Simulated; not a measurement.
Ideal-gas functions of H4OS2Si (`O[SiH](S)S`) at 600 K and 1 bar, from a frequency run at PBE0-D4/def2-TZVP.

Molar mass 112.25 g/mol, point group C1 (symmetry number 1), electronic degeneracy 1, moments of inertia 115.039, 212.707, 300.395 u Å². Harmonic wavenumbers (cm⁻¹, unscaled): 139, 164, 213, 267, 273, 304, 470, 543, 667, 733, 780, 842, 884, 933, 2274, 2707, 2719, 3915.

Use S(trans) = R[1.5 ln M + 2.5 ln T − 1.1517]; rotational temperatures θ = 24.2544 K / I; S(rot) = R[ln(√π/σ · √(T³/θAθBθC)) + 1.5]; for each mode x = 1.438777 ν̃/T, S = R[x/(eˣ − 1) − ln(1 − e⁻ˣ)] and H = RT x/(eˣ − 1); 1 cm⁻¹ = 0.0119627 kJ/mol; R = 8.31446 J/(mol·K).

By hand: the entropy, in J/(mol·K).

Translation 182.3. Rotation: θ = 0.2108, 0.114, 0.0807 K, giving 123.0. Vibration, mode by mode: 17.49, 16.13, 13.99, 12.16, 11.98, 11.12, 7.75, 6.68, 5.24, 4.62, 4.22, 3.75, 3.47, 3.16, 0.23, 0.09, 0.09, 0.01, in all 122.2. Electronic 0.0. Sum 427.5 J/(mol·K).

By hand: H − E and G − E in kJ/mol, counted from the electronic energy.

Zero-point energy ½ × 18827 × 0.0119627 = 112.6; thermal vibration 37.8; translation, rotation and pV give 4 RT = 20.0. H − E = 170.4 kJ/mol, and G − E = 170.4 − 600 × 427.5/1000 = -86.1 kJ/mol.

Vibration gives 29 % of the entropy, 17.5 J/(mol·K) of it from the mode under 150 cm⁻¹: soft modes count most, and the harmonic formula is weakest for them. The sum counts one conformer and one mirror image; others add a mixing term.

Wall-clock times of runs on this molecule (8 atoms): PBE0-D4/def2-TZVP relaxation, 29 s; PBE0-D4/def2-TZVP vibrational analysis, 1.8 min. They ran on 2 threads of Arm Neoverse V2. The hosts were shared, and the program was a development build.
